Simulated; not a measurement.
The numbers below are computed, except where a source is named.
Sr2+, configuration [Ar] 3d9 4s2 4p6 5p1 (not the ground configuration). Code: a radial shooting solver on a logarithmic mesh with Libxc functionals. Model: scalar-relativistic Kohn-Sham, OLYP, spin-polarised, spherical densities, point nucleus; open shells are filled with parallel spins first (spin-orbit coupling, left out, can overturn this in heavy ions).

Unscreened Slater integrals over Kohn-Sham orbitals (hartree). They are taken over the spin-up orbitals. Empty in this configuration: 4d.

integral,value
"F0(5p,5p)",0.23128
"F2(5p,5p)",0.12853
"F0(5p,4p)",0.29011
"F2(5p,4p)",0.069567
"G0(5p,4p)",0.014630
"G2(5p,4p)",0.018959
"F0(5p,4s)",0.29331
"G1(5p,4s)",0.021442
"F0(5p,3d)",0.31073
"F2(5p,3d)",0.024501
"G1(5p,3d)",0.0067677
"G3(5p,3d)",0.0066822
"F0(5p,4d)",0.27710
"F2(5p,4d)",0.096745
"G1(5p,4d)",0.050224
"G3(5p,4d)",0.040537
"F0(4p,4p)",0.62568
"F2(4p,4p)",0.33113
"F0(4p,4s)",0.65871
"G1(4p,4s)",0.44698
"F0(4p,3d)",0.80925
"F2(4p,3d)",0.18242
"G1(4p,3d)",0.058908
"G3(4p,3d)",0.056266
"F0(4p,4d)",0.50948
"F2(4p,4d)",0.24420
"G1(4p,4d)",0.29793
"G3(4p,4d)",0.18147
"F0(4s,4s)",0.69850
"F0(4s,3d)",0.88842
"G2(4s,3d)",0.073392
"F0(4s,4d)",0.52639
"G2(4s,4d)",0.20746
"F0(3d,3d)",1.8856
"F2(3d,3d)",0.92211
"F4(3d,3d)",0.58437
"F0(3d,4d)",0.59904
"F2(3d,4d)",0.097942
"F4(3d,4d)",0.040934
"G0(3d,4d)",0.031854
"G2(3d,4d)",0.034886
"G4(3d,4d)",0.025995
"F0(4d,4d)",0.44027
"F2(4d,4d)",0.22070
"F4(4d,4d)",0.14367

Derived for the open shells (J is the average intra-shell exchange parameter used in DFT+U). 3d: Racah B = F2/49 - 5 F4/441 = 0.01219 hartree, C = 35 F4/441 = 0.04638 hartree, C/B = 3.80, F4/F2 = 0.634, J = (F2 + F4)/14 = 0.1076 hartree. 5p: J = F2/5 = 0.02571 hartree.

Time and hardware: the calculation behind this needed 0.2 s on one thread of Arm Neoverse V2. The host was shared with other jobs, which can slow a run.
